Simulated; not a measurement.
CH$_{3}$AuF$_{3}$OP, SMILES `C[O][Au-][P+](F)(F)F`, one more setting.

```yaml
crystal:
  periodic: [false, false, false]
  atoms:
    - {symbol: C, position_ang: [0.676520, -2.503579, 0.113609]}
    - {symbol: O, position_ang: [-0.287046, -1.460836, 0.602491]}
    - {symbol: Au, position_ang: [-0.295062, 0.198079, 0.514881]}
    - {symbol: P, position_ang: [-0.597853, 2.334810, 0.015755]}
    - {symbol: F, position_ang: [-1.886277, 2.788285, -0.677794]}
    - {symbol: F, position_ang: [-0.281718, 3.460727, 1.098958]}
    - {symbol: F, position_ang: [0.259700, 2.915276, -1.157102]}
    - {symbol: H, position_ang: [0.320675, -2.616594, -0.967341]}
    - {symbol: H, position_ang: [1.692102, -1.985869, 0.345539]}
    - {symbol: H, position_ang: [0.516340, -3.429146, 0.464567]}
basis:
  gaussian: {orbitals: def2-TZVPP}
hamiltonian: {xc: {name: B97}}
output: {forces: true}
```

```sh
$ dft run in.yaml --threads 4 --pin off --events-out ev --progress --plain --max-ram 11315MiB
```

It prints (some lines left out):

```
Functional definition: B97
1654 factors; their error is unknown
mean field evaluation 1: about -24258.0589 eV, gradient 7.5e1 eV
mean field evaluation 2: about -24137.7942 eV, gradient 2.4e2 eV
mean field evaluation 4: about -24267.3339 eV, gradient 1.8e1 eV
mean field evaluation 8: about -24267.8090 eV, gradient 1.9e-1 eV
mean field evaluation 16: about -24267.8658 eV, gradient 7.4e-4 eV
mean field -24267.86575401 eV, -891.8276171095 hartree, gradient 1.7e-5 eV, S^2 0.000000; 0 other end points of the search recorded, 0 dependent functions left out
reference -24267.86578525 eV, -891.8276182578 hartree; 39, 39 occupied and 256, 256 virtual orbitals, 1654 factors
Total energy: -24267.86578525 eV, -891.8276182578 hartree
Atom 0 at     0.676520    -2.503579     0.113609 Å, force    -0.046885     6.014086    -2.413329 eV/Å
Atom 1 at    -0.287046    -1.460836     0.602491 Å, force     0.825106   -14.191805     1.256336 eV/Å
Atom 2 at    -0.295062     0.198079     0.514881 Å, force    -0.873798    13.032082    -1.643331 eV/Å
Atom 3 at    -0.597853     2.334810     0.015755 Å, force     1.852653     0.170937     0.642051 eV/Å
Atom 4 at    -1.886277     2.788285    -0.677794 Å, force    -1.650705     0.227805     0.504095 eV/Å
Atom 5 at    -0.281718     3.460727     1.098958 Å, force    -0.667037    -0.452096    -0.807085 eV/Å
Atom 6 at     0.259700     2.915276    -1.157102 Å, force     0.908711    -0.254827     0.204036 eV/Å
Atom 7 at     0.320675    -2.616594    -0.967341 Å, force     1.494942     0.356058     0.836933 eV/Å
Atom 8 at     1.692102    -1.985869     0.345539 Å, force    -1.342133    -1.816315    -1.000317 eV/Å
Atom 9 at     0.516340    -3.429146     0.464567 Å, force    -0.500854    -3.085925     2.420612 eV/Å
Dipole moment:     0.084743    -0.077266    -0.104125 e Å
```

Run time 10 s (4 threads of an Arm Neoverse V2 on a shared host); peak host memory 1.1 GiB.
